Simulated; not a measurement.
Program: an electronic-structure code.

Input:

```yaml
accuracy: low
crystal:
  lattice:
    - [8.351038, 0.0, 0.0]
    - [0.0, 8.351038, 0.0]
    - [0.0, 0.0, 8.351038]
  atoms:
    - { symbol: C, position: [0.72878782, 0.47457796, 0.30476271] }
    - { symbol: F, position: [0.68072698, 0.46669, 0.149326] }
    - { symbol: F, position: [0.87059036, 0.40415587, 0.31980734] }
    - { symbol: F, position: [0.73215097, 0.62986626, 0.33044266] }
    - { symbol: F, position: [0.62022796, 0.408017, 0.39942589] }
    - { symbol: C, position: [0.04781339, 0.0779668, 0.85049417] }
    - { symbol: F, position: [0.07303016, 0.23588739, 0.84040693] }
    - { symbol: F, position: [0.13156853, 0.00879649, 0.74344258] }
    - { symbol: F, position: [0.0940408, 0.02845952, 0.99584271] }
    - { symbol: F, position: [-0.101111, 0.04397287, 0.82267682] }
    - { symbol: C, position: [0.35015319, 0.58815839, 0.67554875] }
    - { symbol: F, position: [0.36153192, 0.65700605, 0.81821014] }
    - { symbol: F, position: [0.29738249, 0.43305717, 0.6804324] }
    - { symbol: F, position: [0.24862459, 0.66411633, 0.57788952] }
    - { symbol: F, position: [0.4925473, 0.58047337, 0.60675822] }
    - { symbol: C, position: [0.49905442, 1.09211216, 0.55267411] }
    - { symbol: F, position: [0.59223933, 1.19410465, 0.6290332] }
    - { symbol: F, position: [0.44178567, 0.99398824, 0.65925722] }
    - { symbol: F, position: [0.37924585, 1.17218121, 0.47325054] }
    - { symbol: F, position: [0.5768308, 1.00784217, 0.44530099] }
    - { symbol: C, position: [1.00849304, 0.91160187, 0.3857989] }
    - { symbol: F, position: [0.963459, 0.8313452, 0.52137537] }
    - { symbol: F, position: [0.89784234, 1.00837443, 0.34332031] }
    - { symbol: F, position: [1.14377155, 0.99068317, 0.41438419] }
    - { symbol: F, position: [1.03784057, 0.79589205, 0.27181637] }
    - { symbol: C, position: [0.5513049, -0.04754487, 0.0863085] }
    - { symbol: F, position: [0.64360587, -0.1715869, 0.12742131] }
    - { symbol: F, position: [0.40974417, -0.06860757, 0.14764329] }
    - { symbol: F, position: [0.61075218, 0.09254271, 0.14144165] }
    - { symbol: F, position: [0.54844938, -0.03768562, -0.07588052] }
    - { symbol: C, position: [0.25357967, 0.43861762, 0.15592709] }
    - { symbol: F, position: [0.3240908, 0.47976094, 0.28602796] }
    - { symbol: F, position: [0.1537613, 0.32428607, 0.19744494] }
    - { symbol: F, position: [0.17177991, 0.56216062, 0.09877489] }
    - { symbol: F, position: [0.35650949, 0.38878388, 0.03955146] }
    - { symbol: C, position: [0.84853616, 0.52704655, 0.79970363] }
    - { symbol: F, position: [0.88781719, 0.46793188, 0.94059744] }
    - { symbol: F, position: [0.70437604, 0.5957891, 0.81152639] }
    - { symbol: F, position: [0.94926164, 0.64866404, 0.76195949] }
    - { symbol: F, position: [0.84774124, 0.40297941, 0.6889328] }
basis:
  ecutwfc: 500.0
kpoints:
  mp_grid: { grid: [1, 1, 1] }
hamiltonian:
  xc: r2scan
  dispersion: d3bj
scf:
  occupations: { method: fermi_dirac, width: 0.02 }
  lower_state_search: "off"
  max_iter: 91
md:
  timestep: 10.0
  n_steps: 25
  ensemble: nvt_nose_hoover
  temperature: 400.0
  initial_velocities: maxwell_boltzmann
  seed: 162973
  nose_hoover: { tau: 200.0, chain_length: 3 }
```

Command:

```bash
$ dft run input.yaml --threads 4 --pin off --max-ram 10240MiB --backend cpu --events-out ev --progress --plain --runs-dir out
```

Problem. Is this a sound run?

Solution. The time step is many times too long. The program accepted the input, but its numbers aren't properties of this system. The run was cut off at its time limit.

```
md step     0: t =     0.00 fs  T =   400.0 K  F+E_penalty+E_count = -27911.84568150 eV  E_kin = 2.016456 eV  conserved = -27909.82922552 eV  (9 SCF iters)
md step     5: t =    50.00 fs  T = 888208.6 K  F+E_penalty+E_count = -27694.59229558 eV  E_kin = 4477.583806 eV  conserved = 46025.63984977 eV  (41 SCF iters)
md step     6: t =    60.00 fs  T = 535864.3 K  F+E_penalty+E_count = -27659.18251350 eV  E_kin = 2701.366788 eV  conserved = 66268.90444533 eV  (55 SCF iters)
md step     7: t =    70.00 fs  T = 566404.8 K  F+E_penalty+E_count = -27564.79260864 eV  E_kin = 2855.325917 eV  conserved = 93280.67515826 eV  (52 SCF iters)
md step     8: t =    80.00 fs  T = 503667.9 K  F+E_penalty+E_count = -27561.13526065 eV  E_kin = 2539.060175 eV  conserved = 117106.91753252 eV  (69 SCF iters)
md step     9: t =    90.00 fs  T = 409006.9 K  F+E_penalty+E_count = -27693.21516558 eV  E_kin = 2061.861020 eV  conserved = 133118.59891852 eV  (36 SCF iters)
md step    10: t =   100.00 fs  T = 184168.5 K  F+E_penalty+E_count = -27743.02889933 eV  E_kin = 928.419144 eV  conserved = 136473.89844593 eV  (48 SCF iters)
md step    11: t =   110.00 fs  T = 53086.4 K  F+E_penalty+E_count = -27740.76016128 eV  E_kin = 267.616163 eV  conserved = 136917.26284210 eV  (44 SCF iters)
[... lines left out ...]
md step    13: t =   130.00 fs  T = 650851.5 K  F+E_penalty+E_count = -27444.17422046 eV  E_kin = 3281.033569 eV  conserved = 205780.95612399 eV  (45 SCF iters)
md step    14: t =   140.00 fs  T = 592951.8 K  F+E_penalty+E_count = -27689.35271839 eV  E_kin = 2989.152825 eV  conserved = 282848.87265736 eV  (54 SCF iters)
md step    15: t =   150.00 fs  T = 177345.0 K  F+E_penalty+E_count = -27718.36315185 eV  E_kin = 894.021146 eV  conserved = 287118.07812560 eV  (69 SCF iters)
md step    16: t =   160.00 fs  T = 453053.0 K  F+E_penalty+E_count = -27502.57911527 eV  E_kin = 2283.903548 eV  conserved = 327259.04435796 eV  (51 SCF iters)
Error: SIGTERM received: cancelled by the caller after 4 completed SCF iterations
```

The r2SCAN-D3(BJ) dynamics run behind this (40 atoms in its input) was stopped at its time limit after 4 min of wall time on 4 threads of AMD EPYC 9R45 (Zen 5), with a peak memory of 1.1 GiB. The host was shared, and the program was a development build.
